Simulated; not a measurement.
Isoelectronic series with 57 electrons, each ion in its NIST ground configuration. Calculated with a radial shooting solver on a logarithmic mesh with Libxc functionals: scalar-relativistic Kohn-Sham, BLYP, spin-polarised, spherical densities, point nucleus; open shells are filled with parallel spins first (spin-orbit coupling, left out, can overturn this in heavy ions). Total energies (hartree) and orbital eigenvalues (eV):

| ion | configuration | E (hartree) | 4d down | 4d up | 4p down | 4p up |
|---|---|---|---|---|---|---|
| La | [Xe] 5d1 6s2 | -8494.0213 | -103.4859 | -103.5245 | -199.5564 | -199.5944 |
| Nd3+ | [Xe] 4f3 | -9623.3827 | -145.4623 | -147.8868 | -254.9640 | -257.4091 |
| Eu6+ | [Kr] 4d10 4f5 5s2 5p4 | -10836.1793 | -217.6997 | -222.7059 | -341.8174 | -346.8524 |
| Dy9+ | [Kr] 4d10 4f8 5s2 5p1 | -12135.3483 | -295.6133 | -301.7159 | -434.8449 | -441.0328 |
| Tm12+ | [Kr] 4d10 4f9 5s2 | -13523.6605 | -402.6260 | -408.0456 | -558.9717 | -564.5314 |
| Hf15+ | [Kr] 4d10 4f11 | -15000.7731 | -517.2267 | -520.6959 | -691.5852 | -695.1257 |
| Re18+ | [Kr] 4d10 4f11 | -16571.8681 | -663.3122 | -667.1044 | -857.8956 | -861.7669 |
| Pt21+ | [Kr] 4d10 4f11 | -18237.3113 | -826.4493 | -830.5437 | -1042.702 | -1046.877 |
| Tl24+ | [Kr] 4d10 4f11 | -19999.9804 | -1006.271 | -1010.654 | -1245.723 | -1250.185 |
| Po27+ | [Kr] 4d10 4f11 | -21863.1522 | -1202.575 | -1207.238 | -1466.875 | -1471.612 |

Run times: 10 timed runs behind this took 0.23 to 0.29 s of wall time each (median 0.26 s), on one thread (processor not recorded).
